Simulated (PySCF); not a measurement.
## Computed properties of C3H6N2Si, SMILES CC1=NC=N[SiH2]1

C₃H₆N₂Si, SMILES CC1=NC=N[SiH2]1. Coordinates come from a PBE0-D3(BJ)/def2-SVP optimisation. This is a generated structure with no PubChem entry under its InChIKey; it may be hypothetical. The values are those of a single conformer. All values are computed for the isolated molecule unless a solvent is named; none is compared with measurement here.

**Structure.** The optimised structure has Cs symmetry. All 30 harmonic modes at PBE0-D3(BJ)/def2-SVP (PySCF) are real, so it is a minimum. With heavy atoms numbered as in [CH3:1][C:2]1=[N:3][CH:4]=[N:5][SiH2:6]1, the shortest bond between them is C4–N5 at 1.275 Å and the longest C2–Si6 at 1.920 Å.

**Vibrations.** The strongest infrared lines (harmonic, unscaled, degenerate partners summed) lie at 1625 cm⁻¹ (115 km/mol, C 58 %, N 39 %), 934 cm⁻¹ (111 km/mol, H 88 %), 1707 cm⁻¹ (105 km/mol, C 55 %, N 41 %). The softest mode is at 126 cm⁻¹ and the zero-point energy is 54.6 kcal/mol.

**Electronic structure.** CAM-B3LYP/def2-TZVP (PySCF) places the frontier levels at -8.77 and -0.93 eV, a gap of 7.84 eV, and gives a dipole moment of 2.58 D and a mean polarisability of 70.1 bohr³. PBE/def2-TZVP (PySCF) at the same geometry gives -5.91 and -3.09 eV, so its gap is 5.02 eV narrower. An orbital gap is neither the optical nor the fundamental gap.

**Excitations.** TDDFT-ωB97X/def2-SVPD (PySCF) has S1 at 3.74 eV (332 nm, f = 0.000, dark); the most intense of the 10 singlets computed lies at 7.76 eV (f = 0.11). T1 (TDA) is at 3.30 eV. TDDFT-PBE/def2-SVPD (PySCF) puts S1 at 2.97 eV. So no vertical singlet excitation falls in the visible range (under 3.1 eV) with ωB97X, while PBE's S1 does.

**NMR.** GIAO shifts at PBE0/pcSseg-1 (PySCF) (non-relativistic, atoms alike by connectivity averaged): ¹³C from 29.1 to 216.8 ppm against TMS; ¹H from 2.9 to 9.0 ppm against TMS; ²⁹Si at -18.5 ppm against TMS.
